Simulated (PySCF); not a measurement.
## ³¹P chemical shifts

PySCF 2.14 calculation with geometry: GFN2-xTB and PBE0/pcSseg-1 with gauge-including orbitals; non-relativistic, one computed conformer, no solvent, one averaged value for each set of equivalent atoms.

Shieldings were converted by a linear fit to measured shifts: ³¹P (scatter 18.1 ppm rms vs H3PO4, solution or neat liquid). A few per cent of atoms miss by over 2 rms, more outside the fitted compound classes.

Give the ³¹P shifts of `CCc1cpcc(SC)p1`, `C[P@H](=S)c1ccccc1P`, `P[Si](P)(Cl)CC1CC1`, `CSc1cpc(C)pc1C`.

Results:


```csv
compound,environment,δ (ppm)
[CH3:1][CH2:2][c:3]1[cH:4][p:5][cH:6][c:7]([S:8][CH3:9])[p:10]1,"P5: phosphorus bonded to 2 C, in a 6-membered ring",215.4
[CH3:1][CH2:2][c:3]1[cH:4][p:5][cH:6][c:7]([S:8][CH3:9])[p:10]1,"P10: phosphorus bonded to 2 C, in a 6-membered ring",175.4
[CH3:1][P@H:2](=[S:3])[c:4]1[cH:5][cH:6][cH:7][cH:8][c:9]1[PH2:10],"P2: phosphorus bonded to 2 C, S, H",-11.1
[CH3:1][P@H:2](=[S:3])[c:4]1[cH:5][cH:6][cH:7][cH:8][c:9]1[PH2:10],"P10: phosphorus bonded to C, 2 H",-126.3
P[Si](P)(Cl)CC1CC1,"phosphorus bonded to Si, 2 H (×2)",-191.7
[CH3:1][S:2][c:3]1[cH:4][p:5][c:6]([CH3:7])[p:8][c:9]1[CH3:10],"P8: phosphorus bonded to 2 C, in a 6-membered ring",218.6
[CH3:1][S:2][c:3]1[cH:4][p:5][c:6]([CH3:7])[p:8][c:9]1[CH3:10],"P5: phosphorus bonded to 2 C, in a 6-membered ring",216.5
```

Run times: 4 timed runs behind this (PBE0/pcSseg-1 NMR shielding; inputs of 19 to 20 atoms) took 56 s to 3.4 min of wall time each, on one thread of various Arm Neoverse and Intel Xeon processors (where recorded). Some hosts were shared with other jobs.
